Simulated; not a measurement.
Someone proposes this structure and relaxes it. ZrOF2, start shape: T-shaped, trans F/F.

```xyz
4

Zr    -0.5600     0.0000     0.0000
F     -0.5600     0.0000     2.3961
F     -0.5600     0.0000    -2.3961
O      1.6801     0.0000     0.0000
```
Charge 0, spin multiplicity 1.

The numbers are results of PBE-D3(BJ)/def2-TZVP with def2 ECPs, restricted, not measurements.

After 8 energy evaluations the energy has fallen by 578.1 kJ/mol and the intended bonds are there, in a shape that is trigonal planar. The end point (C2v): first-order saddle, 95i cm⁻¹. The lowest imaginary mode moves mainly O4, F2, F3, Zr1. The symmetry of the start probably held the run here.
Pushed off the saddle, the structure relaxes by a further 6.96 kJ/mol and now the bonds are those of the previous point, in a shape that is pyramidal, angles summing to 338° (now against before: sorted bond angles differing by up to 13°). The end point (Cs): minimum.

Final geometry:
Bonds (Å): Zr1–F2 1.945, Zr1–F3 1.945, Zr1–O4 1.757; angles (°): F2–Zr1–F3 117.9, F2–Zr1–O4 110.3, F3–Zr1–O4 110.3.

Bonds are judged by distance (1.2 times the sum of covalent radii, 1.32 for bridging hydrogen, 1.5 where pieces are held stiffly; atoms across a flat four-ring of two O, N, S or halogen bridges, and doubly bridged s-block atoms, are not joined).
